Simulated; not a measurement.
The numbers below are computed, except where a source is named.
Ionisation of the lawrencium ion Lr+, [Rn] 5f14 7s2, to Lr2+, [Rn] 5f14 7s1, under several functionals. Dirac Kohn-Sham, spin-unpolarised, spherical densities, finite nucleus; a radial shooting solver on a logarithmic mesh with Libxc functionals.

functional    E(Lr+) (hartree)  Exc (hartree)  IE (eV)  -e(HOMO) (eV)  <r> HOMO (bohr)  IE error (eV)
RPBE               -37727.2930      -595.1815   14.613         11.312            3.202         +0.073
HCTH/407           -37744.1440      -612.5475   14.707         11.395            3.209         +0.167
Wu-Cohen GGA       -37724.1492      -592.0071   14.797         11.504            3.165         +0.257
OLYP               -37737.7343      -605.9231   14.358         11.050            3.214         -0.182
XLYP               -37729.5195      -597.4077   14.848         11.431            3.190         +0.308

NIST Atomic Spectra Database: 14.54 eV (theoretical). Closest: RPBE. The Delta-SCF values span 0.49 eV, the total energies 19.99 hartree. The highest occupied level is 7s1/2. Spin polarisation and multiplet splitting are left out, so open shells lie too high by an amount that depends on their filling.

Beside tabulated values, note that spin-unpolarised runs miss the spin-polarisation part of the exchange energy of open shells.

Timing: 10 timed runs behind this needed 0.29 to 0.46 s of wall time each (median 0.42 s), on one thread (processor not recorded).
